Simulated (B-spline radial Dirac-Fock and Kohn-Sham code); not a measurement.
At 4d5/2: cross section and angular parameters

System: neutral astatine, [Xe] 4f14 5d10 6s2 6p5; threshold 507.0 eV (tabulated edge). Calculated with a radial B-spline solver, using Dirac-Hartree-Slater photoionisation with a Latter tail; cross sections with all multipoles, angular parameters from the dipole term and its interference with E2.

```
hν (eV)  σ (kb)       β       γ      δ
    706     380  -0.128  -0.073  0.165
    800     375   0.224   0.102  0.142
    806     374   0.243   0.111  0.139
   1090     299   0.803   0.196  0.045
   1210     265   0.929   0.147  0.027
 1253.6     253   0.966   0.128  0.023
 1486.9     197   1.111   0.035  0.010
   2000     118   1.268  -0.055  0.009
   2650    66.6   1.339  -0.015  0.020
   2660    66.0   1.339  -0.013  0.020
   3350    39.0   1.357   0.108  0.033
   3520    34.7   1.357   0.143  0.036
   5020    14.1   1.328   0.471  0.063
   5640    10.3   1.307   0.602  0.074
   6480    6.96   1.277   0.768  0.089
 8047.8    3.70   1.219   1.045  0.118
   9530       ?       ?       ?      ?
   9750    2.07   1.159   1.301  0.150
  15000   0.518   1.002   1.875  0.247
```

Problem. Give the values at 9530 eV.

Solution. σ = 2.22 kb, β = 1.167, γ = 1.271, δ = 0.146.
